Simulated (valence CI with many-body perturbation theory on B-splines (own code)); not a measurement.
Rf⁷²⁺: electric-dipole lines

Computed by relativistic CI+MBPT: four valence electrons over a frozen Dirac-Fock core [Ar] 3d10, a basis of 11 s, 11 p, 10 d, 8 f, 5 g, 2 h functions for each j, with the one-electron correlation potential Σ1 (screened to all orders), the two-electron term Σ2, the three-electron term Σ3, Breit, model QED; selected single and double excitations, second order for the rest, scaled by the run's own slope (own B-spline code, finite nucleus).

The last digits are not significant, and no measured levels were compared; by estimate large intervals hold to a few tenths of a per cent, small ones and those within an open d or f shell to about a per cent. Among the levels kept, up to 610 cm⁻¹ of a level comes from second order outside the variational space, and about a tenth of that is noise between levels of different J, which matters for small intervals.

Lines 151 to 200 of 571 in falling wavelength, among levels below 2241.2 eV, chosen from the strongest by gf and those to the six lowest levels. Wavelengths and rates use the calculated energies. Electric multipoles are in the length gauge, E1 and E2 with the static RPA response of the core. Weak lines are less certain than strong ones. Lines between different terms over intervals too small for the method are left out, as are lines whose strength nearly cancels. Where a level lies close to another of its J and parity, the split of strength between their lines is uncertain. The highest levels of a list are the least certain.

Levels are named by their leading jj configuration (3d3/2^4 stands for four electrons in 3d with j = 3/2), which in mixed levels can hold well under half, so a name can repeat and another be missing. Letters in brackets count levels of one name in rising energy.

| λ vac (nm) | Upper | Lower | A (s⁻¹) | S (a.u.) |
| --- | --- | --- | --- | --- |
| 3.351 | (4s 4p1/2 4d3/2 4d5/2) J=4 [b] | (4s 4p1/2 4p3/2 4d3/2) J=3 [c] | 8.88e+10 | 1.48e-02 |
| 3.333 | (4s 4p1/2 4d5/2^2) J=4 [a] | (4s 4p1/2 4p3/2 4d5/2) J=3 [c] | 4.29e+11 | 7.06e-02 |
| 3.329 | (4s 4p1/2 4d3/2 4d5/2) J=3 [d] | (4s 4p1/2 4p3/2 4d3/2) J=2 [d] | 1.39e+11 | 1.77e-02 |
| 3.320 | (4s 4p1/2 4d5/2^2) J=3 [a] | (4s 4p1/2 4p3/2 4d5/2) J=2 [c] | 5.65e+11 | 7.15e-02 |
| 3.315 | (4s 4p1/2 4d5/2^2) J=2 [a] | (4s 4p1/2 4p3/2 4d5/2) J=1 [b] | 2.89e+11 | 2.60e-02 |
| 3.311 | (4s 4p1/2 4d3/2 4d5/2) J=3 [b] | (4s 4p1/2 4p3/2 4d3/2) J=3 [c] | 2.51e+11 | 3.15e-02 |
| 3.305 | (4s 4p1/2 4d3/2 4d5/2) J=4 [b] | (4s 4p1/2 4p3/2 4d3/2) J=3 [b] | 1.92e+11 | 3.08e-02 |
| 3.304 | (4s 4p1/2 4d3/2 4d5/2) J=4 [a] | (4s 4p1/2 4p3/2 4d3/2) J=4 | 1.19e+11 | 1.90e-02 |
| 3.302 | (4s 4p1/2 4p3/2 4d5/2) J=2 [b] | (4s 4p1/2 4p3/2^2) J=2 [b] | 4.94e+11 | 4.39e-02 |
| 3.295 | (4s 4p1/2 4p3/2 4d5/2) J=2 [b] | (4s 4p1/2 4p3/2^2) J=1 [a] | 1.51e+11 | 1.33e-02 |
| 3.276 | (4s 4p1/2 4d5/2^2) J=1 [a] | (4s 4p1/2 4p3/2 4d5/2) J=2 [d] | 4.10e+11 | 2.14e-02 |
| 3.274 | (4s 4p1/2 4d5/2^2) J=3 [b] | (4s 4p1/2 4p3/2 4d5/2) J=2 [d] | 2.33e+12 | 2.82e-01 |
| 3.272 | (4s 4p1/2 4d5/2^2) J=4 [b] | (4s 4p1/2 4p3/2 4d5/2) J=3 [d] | 2.15e+12 | 3.34e-01 |
| 3.267 | (4s 4p1/2 4d5/2^2) J=2 [b] | (4s 4p1/2 4p3/2 4d5/2) J=3 [d] | 3.73e+11 | 3.21e-02 |
| 3.265 | (4s 4p1/2 4d5/2^2) J=5 | (4s 4p1/2 4p3/2 4d5/2) J=4 [c] | 1.20e+12 | 2.27e-01 |
| 3.260 | (4s 4p1/2 4d3/2 4d5/2) J=2 [e] | (4s 4p1/2 4p3/2 4d3/2) J=2 [d] | 3.22e+11 | 2.75e-02 |
| 3.252 | (4s 4p1/2 4d5/2^2) J=2 [b] | (4s 4p1/2 4p3/2 4d5/2) J=2 [c] | 6.44e+11 | 5.47e-02 |
| 3.250 | (4s 4p1/2 4d5/2^2) J=3 [b] | (4s 4p1/2 4p3/2 4d5/2) J=3 [d] | 3.01e+11 | 3.57e-02 |
| 3.243 | (4s 4p1/2 4p3/2 4d5/2) J=1 [b] | (4s 4p1/2 4p3/2^2) J=1 [b] | 2.95e+11 | 1.49e-02 |
| 3.239 | (4s 4p1/2 4d3/2 4d5/2) J=2 [e] | (4s 4p1/2 4p3/2 4d3/2) J=1 [d] | 1.69e+11 | 1.42e-02 |
| 3.237 | (4s^2 4d5/2^2) J=2 | (4s^2 4p3/2 4d5/2) J=1 | 1.05e+12 | 8.79e-02 |
| 3.237 | (4s^2 4d3/2 4d5/2) J=3 | (4s^2 4p3/2 4d3/2) J=3 | 3.94e+11 | 4.62e-02 |
| 3.237 | (4s 4p1/2 4d5/2^2) J=4 [a] | (4s 4p1/2 4p3/2 4d5/2) J=3 [b] | 6.23e+11 | 9.37e-02 |
| 3.236 | (4s 4p1/2 4p3/2 4f5/2) J=3 [a] | (4s 4p1/2 4p3/2 4d3/2) J=2 [b] | 1.29e+11 | 1.51e-02 |
| 3.235 | (4s 4p1/2 4d5/2^2) J=3 [b] | (4s 4p1/2 4p3/2 4d5/2) J=2 [c] | 1.21e+11 | 1.41e-02 |
| 3.234 | (4s 4p1/2 4d5/2^2) J=2 [b] | (4s 4p1/2 4p3/2 4d5/2) J=1 [c] | 3.61e+11 | 3.01e-02 |
| 3.232 | (4s 4p1/2 4d3/2 4d5/2) J=1 [b] | (4s 4p1/2 4p3/2 4d3/2) J=1 [c] | 3.71e+11 | 1.85e-02 |
| 3.224 | (4s 4p1/2 4d3/2 4d5/2) J=3 [b] | (4s 4p1/2 4p3/2 4d3/2) J=2 [b] | 2.36e+11 | 2.73e-02 |
| 3.223 | (4s 4p1/2 4d5/2^2) J=1 [a] | (4s 4p1/2 4p3/2 4d5/2) J=0 | 5.74e+11 | 2.85e-02 |
| 3.223 | (4s 4p1/2 4d3/2 4d5/2) J=1 [c] | (4s 4p1/2 4p3/2 4d3/2) J=0 [b] | 3.08e+11 | 1.53e-02 |
| 3.221 | (4s^2 4d3/2 4d5/2) J=3 | (4s^2 4p3/2 4d3/2) J=2 | 1.09e+11 | 1.26e-02 |
| 3.220 | (4p1/2^2 4p3/2 4d5/2) J=2 | (4p1/2^2 4p3/2^2) J=2 | 7.90e+11 | 6.51e-02 |
| 3.220 | (4s 4p1/2 4d3/2 4d5/2) J=3 [c] | (4s 4p1/2 4p3/2 4d3/2) J=2 [c] | 1.07e+11 | 1.24e-02 |
| 3.220 | (4s^2 4d3/2 4d5/2) J=4 | (4s^2 4p3/2 4d3/2) J=3 | 8.54e+10 | 1.27e-02 |
| 3.219 | (4s 4p1/2 4d5/2^2) J=1 [a] | (4s 4p1/2 4p3/2 4d5/2) J=1 [c] | 9.65e+11 | 4.77e-02 |
| 3.215 | (4s^2 4d5/2^2) J=4 | (4s^2 4p3/2 4d5/2) J=3 | 2.83e+12 | 4.18e-01 |
| 3.215 | (4s 4p1/2 4p3/2 4d5/2) J=1 [a] | (4s 4p1/2 4p3/2^2) J=0 | 4.86e+11 | 2.39e-02 |
| 3.214 | (4s 4p1/2 4p3/2 4d5/2) J=3 [a] | (4s 4p1/2 4p3/2^2) J=3 | 1.14e+11 | 1.31e-02 |
| 3.212 | (4s 4p1/2 4d3/2 4d5/2) J=5 | (4s 4p1/2 4p3/2 4d3/2) J=4 | 2.16e+11 | 3.88e-02 |
| 3.211 | (4s 4p1/2^2 4d5/2) J=2 | (4s 4p1/2^2 4p3/2) J=1 | 1.15e+12 | 9.44e-02 |
| 3.211 | (4s 4p1/2 4d3/2 4d5/2) J=0 | (4s 4p1/2 4p3/2 4d3/2) J=1 [c] | 7.82e+11 | 1.28e-02 |
| 3.206 | (4s 4p1/2 4d3/2 4d5/2) J=3 [a] | (4s 4p1/2 4p3/2 4d3/2) J=3 [a] | 3.72e+11 | 4.23e-02 |
| 3.202 | (4s 4p1/2 4d5/2^2) J=3 [a] | (4s 4p1/2 4p3/2 4d5/2) J=4 [c] | 2.10e+11 | 2.38e-02 |
| 3.202 | (4s 4p1/2 4d3/2 4d5/2) J=1 [b] | (4s 4p1/2 4p3/2 4d3/2) J=1 [b] | 5.38e+11 | 2.62e-02 |
| 3.195 | (4s 4p1/2 4d5/2^2) J=2 [a] | (4s 4p1/2 4p3/2 4d5/2) J=1 [a] | 4.91e+11 | 3.95e-02 |
| 3.190 | (4s 4p1/2 4d3/2 4d5/2) J=3 [c] | (4s 4p1/2 4p3/2 4d3/2) J=3 [b] | 2.49e+11 | 2.79e-02 |
| 3.188 | (4s^2 4d5/2^2) J=2 | (4s^2 4p3/2 4d5/2) J=3 | 3.92e+11 | 3.14e-02 |
| 3.187 | (4s^2 4p3/2 4d5/2) J=2 | (4s^2 4p3/2^2) J=2 | 1.01e+12 | 8.09e-02 |
| 3.187 | (4s 4p1/2 4d3/2 4d5/2) J=1 [c] | (4s 4p1/2 4p3/2 4d3/2) J=1 [d] | 7.80e+11 | 3.74e-02 |
| 3.185 | (4s 4p1/2 4d3/2 4d5/2) J=4 [a] | (4s 4p1/2 4p3/2 4d3/2) J=3 [a] | 2.97e+11 | 4.26e-02 |

Cost: the run behind this took 2.5 min of wall time on one thread of Arm Neoverse V1. The host was shared with other jobs, which can slow a run.
